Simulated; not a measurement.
System: SiNH$_{2}$, charge 0, doublet. SiNH2 (SMILES N=[SiH], doublet).
wB97X-D3(BJ)/def2-SVP geometry:
```
N
H 1 1.0138
Si 1 1.6001 2 137.37
H 3 1.5200 1 110.51 2 -180.00
```
Charge 0, spin multiplicity 2.

Hartree-Fock and CCSD correlation energies in hartree. Open shells are spin-unrestricted; no spin-orbit coupling. Correlated methods leave the cores frozen. No relativity. The UHF reference of H2NSi (N=[SiH], doublet) is spin-contaminated (<S^2> up to 0.09 over the pure value in the sets run).

| basis | X | E(HF) | E(corr, CCSD) |
|---|---|---|---|
| cc-pV(T+d)Z | 3 | -344.50746 | -0.32757 |
| cc-pV(Q+d)Z | 4 | -344.51537 | -0.34512 |
| cc-pV(5+d)Z | 5 | -344.51715 | withheld |

Q: Fit E(corr) = E∞ + A/X³ to X = 3 and 4, predict X = 5, and compare with the run.

A: A = (-0.32757 - (-0.34512))/(1/27 - 1/64) = 0.8196; E∞ = -0.34512 - A/64 = -0.35793; at X = 5, E∞ + A/125 = -0.35137. The run gave -0.35117, 0.20 mEh above the prediction. The same form on X = 4 and 5 gives E∞ = -0.35752, 0.41 mEh above the first estimate.
